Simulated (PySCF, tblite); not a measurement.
Isomers of C7H13ClOSi. Method: GFN2-xTB as coded in tblite; computed harmonic values from a numerical Hessian at the method's own geometry, unscaled. Against measured fundamentals such values can be off by several per cent, at times by over 20. Modes of hydrogen on silicon can be 10 to 20 % off. One conformer each.

Electronic energies: PBE0/pcSseg-1 single points on the GFN2-xTB geometries (PySCF, gas phase).

| SMILES | electronic energy, lowest = 0 (kcal/mol) |
| --- | --- |
| C[SiH2]/C=C(/Cl)C(=O)C(C)C | 0.0 |
| CCO[C@@H]1C=C[C@@H](Cl)[C@H]1[SiH3] | 18.2 |
| CCCC(=O)/C(Cl)=C\[SiH2]C | 1.4 |

Question: How do GFN2-xTB zero-point energies change the relative energies?

Answer: 
```
                             SMILES  ZPE (kcal/mol)  of it from modes above 1550 cm⁻¹  electronic (kcal/mol)  with ZPE, lowest = 0 (kcal/mol)  lowest mode (cm⁻¹)  rings
         C[SiH2]/C=C(/Cl)C(=O)C(C)C           112.0                              58.8                    0.0                              0.0                  40      0
           CCCC(=O)/C(Cl)=C\[SiH2]C           112.4                              58.7                    1.4                              1.9                  32      0
CCO[C@@H]1C=C[C@@H](Cl)[C@H]1[SiH3]           111.8                              54.8                   18.2                             18.0                  31      1
```

The zero-point energies span 0.6 kcal/mol, from `CCO[C@@H]1C=C[C@@H](Cl)[C@H]1[SiH3]` to `CCCC(=O)/C(Cl)=C\[SiH2]C`. The order is unchanged.

Question: And how do the electronic energies of GFN2-xTB itself compare?

Answer: `C[SiH2]/C=C(/Cl)C(=O)C(C)C` 6.1; `CCCC(=O)/C(Cl)=C\[SiH2]C` 5.7; `CCO[C@@H]1C=C[C@@H](Cl)[C@H]1[SiH3]` 0.0 kcal/mol, lowest = 0. Against the energies above, taken from the same isomer `C[SiH2]/C=C(/Cl)C(=O)C(C)C`, the largest difference is 24.3 kcal/mol.

Question: What do entropy and thermal enthalpy add at 298.15 K and 1 bar (rigid rotor, harmonic oscillator, one conformer each)?

Answer: 
```tsv
SMILES	point group	symmetry number	S (cal/(mol K))	H − H(0) (kcal/mol)	ZPE + H − H(0) − TS (kcal/mol)
C[SiH2]/C=C(/Cl)C(=O)C(C)C	C1	1	116.9	9.19	86.3
CCCC(=O)/C(Cl)=C\[SiH2]C	C1	1	116.3	9.02	86.8
CCO[C@@H]1C=C[C@@H](Cl)[C@H]1[SiH3]	C1	1	111.3	8.30	86.9
```

Wall-clock times with 23 atoms in the input: PBE0/pcSseg-1 NMR shielding in PySCF (3 runs), 1.8 to 2.5 min each. They ran on one thread of Arm Neoverse N1 or Arm Neoverse V2. The hosts were shared with other jobs.
